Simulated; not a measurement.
Reactions of C$_{2}$H$_{3}$F$_{2}$GeN (`[CH3][Ge]([F])([F])[C]#N`).

Calculated with an electronic-structure code (gas phase, PBE0-D4/def2-TZVP geometries, no zero-point term in ΔE). CCSD(T)/CBS is the MP2 limit (def2-TZVPP, def2-QZVPP) plus CCSD(T) − MP2 in def2-TZVPP, frozen cores. This one scheme is used for every species. No spin–orbit coupling; open shells (•) take unrestricted orbitals. For Ge outer-core shells are correlated without core-valence functions, which leaves a few kJ/mol of doubt a bond. Scalar relativity is left out up to krypton. One conformer a species, not always the lowest.

```json
{"reaction": "`[CH3][Ge]([F])([F])[C]#N` + CH₃SH → `CSC#N` + `[CH3][GeH]([F])[F]`", "HF/CBS(def2) (kJ/mol)": "47", "CCSD(T)/CBS(def2) (kJ/mol)": "37"}
{"reaction": "`[CH3][Ge]([F])([F])[C]#N` + H–F → `[CH3][Ge]([F])([F])[F]` + `C#N`", "HF/CBS(def2) (kJ/mol)": "-79", "CCSD(T)/CBS(def2) (kJ/mol)": "-59"}
{"reaction": "`[CH3][Ge]([F])([F])[C]#N` → `[CH2]` (triplet) + `N#[C][GeH]([F])[F]`", "HF/CBS(def2) (kJ/mol)": "342", "CCSD(T)/CBS(def2) (kJ/mol)": "494"}
{"reaction": "`[CH3][Ge]([F])([F])[C]#N` + H–F → `N#[C][Ge]([F])([F])[F]` + CH₄", "HF/CBS(def2) (kJ/mol)": "-64", "CCSD(T)/CBS(def2) (kJ/mol)": "-35"}
{"reaction": "`[CH3][Ge]([F])([F])[C]#N` + HCl → `N#[C][Ge]([F])([F])[Cl]` + CH₄", "HF/CBS(def2) (kJ/mol)": "-62", "CCSD(T)/CBS(def2) (kJ/mol)": "-48"}
{"reaction": "`[CH3][Ge]([F])([F])[C]#N` + CH₃SH → `C[S][Ge]([CH3])([F])[F]` + `C#N`", "HF/CBS(def2) (kJ/mol)": "-26", "CCSD(T)/CBS(def2) (kJ/mol)": "-42"}
{"reaction": "`[CH3][Ge]([F])([F])[C]#N` → `[CH3]`• + `N#[C][Ge]([F])[F]`•", "HF/CBS(def2) (kJ/mol)": "281", "CCSD(T)/CBS(def2) (kJ/mol)": "399"}
{"reaction": "`[CH3][Ge]([F])([F])[C]#N` + `OC(F)[SiH3]` → `N#COC(F)[SiH3]` + `[CH3][GeH]([F])[F]`", "HF/CBS(def2) (kJ/mol)": "103", "CCSD(T)/CBS(def2) (kJ/mol)": "111"}
{"reaction": "`[CH3][Ge]([F])([F])[C]#N` + H₂ → `N#[C][GeH]([F])[F]` + CH₄", "HF/CBS(def2) (kJ/mol)": "-33", "CCSD(T)/CBS(def2) (kJ/mol)": "-9"}
{"reaction": "`[CH3][Ge]([F])([F])[C]#N` + `C#N` → `N#[C][Ge]([F])([F])[C]#N` + CH₄", "HF/CBS(def2) (kJ/mol)": "17", "CCSD(T)/CBS(def2) (kJ/mol)": "22"}
```

Largest T1 diagnostic: 0.015, for `N#[C][Ge]([F])[F]`•.

Wall times of runs on species here (2 to 12 atoms): PBE0-D4/def2-TZVPP single point (20 runs), 0.05 to 7 s each on 2 to 4 threads, plus one NVIDIA H100 GPU for one of the runs; PBE0-D4/def2-TZVP vibrational analysis (18 runs), 0.15 s to 3.1 min each on 2 to 4 threads, plus one NVIDIA H100 GPU for one of the runs. They ran on various AMD EPYC, Arm Neoverse and Intel Xeon processors (where recorded). Some hosts and some GPUs were shared, so the times are rough. The program was a development build.
